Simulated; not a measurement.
Isolated molecules relaxed with PBE0-D4/def2-TZVP; ΔE leaves out vibrations. CBS: MP2 limit from def2 TZ/QZ plus the TZ coupled-cluster correction, frozen cores. Functionals use def2-TZVPP. One conformer a species, not always the lowest.

`C[SiH](F)C=N` + `NC(=O)S` → `C[SiH](F)S` + `N=CC(N)=O`  (formal exchange of groups at the Si–C bond)

Task: Is it downhill or uphill in electronic energy at CCSD(T)/CBS, and by how much? (An estimate is asked.)

Result: the program gave: Downhill: ΔE = -26.0 kcal/mol.

Task: What do these levels give: PBE-D4, r2SCAN-D4, PBE0-D4, ωB97X-V, ωB97M-V, PBE, SCS-MP2/def2-TZVPP, CCSD/def2-TZVPP, MP2/def2-QZVPP, HF/CBS(def2), MP2/CBS(def2), CCSD/CBS(def2)? (Estimate.)

Result: Computed: PBE-D4 -24.1, r2SCAN-D4 -25.2, PBE0-D4 -25.9, ωB97X-V -26.1, ωB97M-V -26.0, PBE -24.0, SCS-MP2/def2-TZVPP -26.2, CCSD/def2-TZVPP -26.4, MP2/def2-QZVPP -26.8, HF/CBS(def2) -27.5, MP2/CBS(def2) -26.8, CCSD/CBS(def2) -26.5 kcal/mol.

Largest T1 diagnostic among the species: 0.015.

From PBE to PBE0 (25 % exact exchange), in def2-TZVPP and without D4, ΔE moves by −1.8 kcal/mol. In def2-TZVPP, CCSD(T) changes the Hartree–Fock value by +1.6 kcal/mol (the triples alone add +0.4 kcal/mol) and MP2 changes it by +0.8 kcal/mol.

Wall-clock times of runs on species here (7 to 11 atoms): PBE-D4/def2-TZVPP single point (4 runs), 1.8 to 2.3 s each; PBE0-D4/def2-TZVP vibrational analysis (3 runs), 62 to 88 s each. They ran on 2 to 4 threads of Arm Neoverse V1 or Arm Neoverse V2 (where recorded). Some hosts were shared, so the times are rough. The program was a development build.
